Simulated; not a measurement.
Polarisabilities and homonuclear dispersion coefficients (atomic units). Calculated with a radial shooting solver on a logarithmic mesh with Libxc functionals: scalar-relativistic Kohn-Sham, LDA (Slater exchange, Perdew-Wang correlation), spin-unpolarised, spherical densities, finite nucleus; Fermi nuclear charge, rms radius of each element as measured or else 0.836 A^(1/3) + 0.57 fm. Response by self-consistent Sternheimer equations with the Hartree and adiabatic LDA kernel, the relativistic mass of each level held fixed and spin-orbit coupling left out. For heavy and open-shell atoms this level of theory can miss by tens of per cent. "Uncoupled" leaves out the induced potential. Quadrupole and octupole values are given only where no p, d or f shell is open.

species	configuration	alpha1 (bohr^3)	alpha1, uncoupled	alpha2 (bohr^5)	alpha3 (bohr^7)	C6	C8	recommended alpha1
Rf	[Rn] 5f14 6d2 7s2	107.7	223.8	-	-	1271	-	112 +/- 10
Lu	[Xe] 4f14 5d1 6s2	138.8	303.4	-	-	1573	-	137 +/- 7
Hf	[Xe] 4f14 5d2 6s2	97.65	207.8	-	-	1223	-	103 +/- 6
Ni+	[Ar] 3d9	9.222	12.53	-	-	32.44	-	-
V2+	[Ar] 3d3	5.291	6.597	-	-	15.92	-	-
In3+	[Kr] 4d10	3.540	5.327	10.01	36.90	15.69	188.2	-
Th3+	[Rn] 5f1	13.77	29.42	-	-	82.74	-	-
Gd	[Xe] 4f7 5d1 6s2	140.3	282.4	-	-	2094	-	158 +/- 20

Recommended values: Schwerdtfeger and Nagle, table of static dipole polarisabilities (2023 update), measured or computed.

Beside tabulated values, note that spin-unpolarised runs miss the spin-polarisation part of the exchange energy of open shells.

Run times: 8 timed runs behind this took 0.65 to 2.4 s of wall time each (median 1.8 s), on one thread (processor not recorded).
